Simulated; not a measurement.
Harmonic frequencies (cm⁻¹) at PBE0-D4/def2-TZVP from the program: 57, 72, 145, 258, 301, 344, 408, 607, 710, 777, 829, 850, 900, 944, 951, 955, 1031, 1057, 1190, 1214, 1330, 1421, 1454, 1716, 2273, 3047, 3101, 3152, 3163, 3245.

Each molecule was computed in one conformer, which needn't be the lowest.

Task: Which molecule is it?
A. `CC(C)O[SiH3]`
B. `N[Si](N)(N)N`
C. `C=CC[SiH](F)F`
D. `C=C[Si](F)(F)F`

Result: C.

Wall-clock times of runs on species here: PBE0-D4/def2-TZVP vibrational analysis (4 runs), 2.3 to 5.9 min each. They ran on 4 threads of various Arm Neoverse and Intel Xeon processors. Shared hosts; development build.
